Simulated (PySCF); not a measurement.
## Does the structure fit the spectrum?

A compound C$_{7}$H$_{9}$NOSi gives the data below (simulated from a calculation) and was assigned the structure `C[C@H]1[SiH2]C=C1C#CC(N)=O`.

¹³C{¹H} NMR (computed): δ 153.5 (CH), 150.4 (C), 139.5 (C), 104.5 (CH), 88.8 (C), 14.8 (CH2), 14.4 (CH3).

¹H NMR (300 MHz, computed): δ 7.57 (s, 1H), 4.53 (m, 2H), 2.56 (s, 3H), 2.34 (t, 2H), 1.79 (t, 1H).

No relativistic terms, rapidly exchanging positions averaged, single conformer, isolated molecule. GIAO PBE0/pcSseg-1 shieldings; geometry: GFN2-xTB; PySCF 2.14.

Chemical shifts δ = σref − σ; ¹H (σref 31.72) and ¹³C (σref 186.93) vs TMS, all at this level.

(1) Compare with the shifts computed for the proposed structure, pairing carbons in order of shift.

(2) Which isomer fits?

Results:

(1) Numbering as in the mapped SMILES `[CH3:1][C@H:2]1[SiH2:3][CH:4]=[C:5]1[C:6]#[C:7][C:8]([NH2:9])=[O:10]`. Each H is labelled by its parent atom.

```
atom  computed for proposal  given list  difference
  C5                  158.0       153.5        +4.5
  C8                  155.1       150.4        +4.7
  C4                  154.9       139.5       +15.4
  C7                   95.4       104.5        -9.1
  C6                   84.9        88.8        -3.9
  C2                   36.1        14.8       +21.3
  C1                   19.3        14.4        +4.9
```

The rms difference is 11.0 ppm and the largest +21.3 ppm at C2 (allylic sp3 CH bonded to Si). The carbon types in order of shift don't match either: C, C, CH, C, C, CH, CH3 for the proposal against CH, C, C, CH, C, CH2, CH3 in the data. The proposal doesn't fit.

(2) SMILES C#C[SiH2]Cc1ncoc1C.

1. Carbon types of the structure: 3 × C, 2 × CH, 1 × CH2, 1 × CH3, leaving 2 H on heteroatoms.
2. δC 153.5: aromatic CH between two ring heteroatoms.
3. δC 139.5: substituted aromatic carbon next to a ring nitrogen.
4. δC 104.5: terminal alkyne carbon; sp carbons lie upfield of alkene carbons because the cylindrical π system leaves one tensor component strongly shielded.
5. δC 88.8: alkyne carbon; sp carbons lie upfield of alkene carbons because the cylindrical π system leaves one tensor component strongly shielded.

The shifts were computed for this structure.

Shifts are as computed. Against solution values, carbons near 30 ppm lie about +3 ppm off and those near 130 ppm about +5 ppm. Of 1211 compounds with measured shifts, 218 miss one by over three times the rms of a fit or turn the order of signals round; such compounds aren't used in these exercises. Multiplicities follow the n + 1 count of equivalent neighbours, as no J values were calculated; m marks all less simple cases, F and P coupling included.

Run times: of two timed runs behind this (PBE0/pcSseg-1 NMR shielding; inputs of 19 atoms), the shorter needed 53 s of wall time and the longer 75 s, on one thread of Arm Neoverse N1 or Arm Neoverse V1. The hosts were shared with other jobs, which can slow a run.
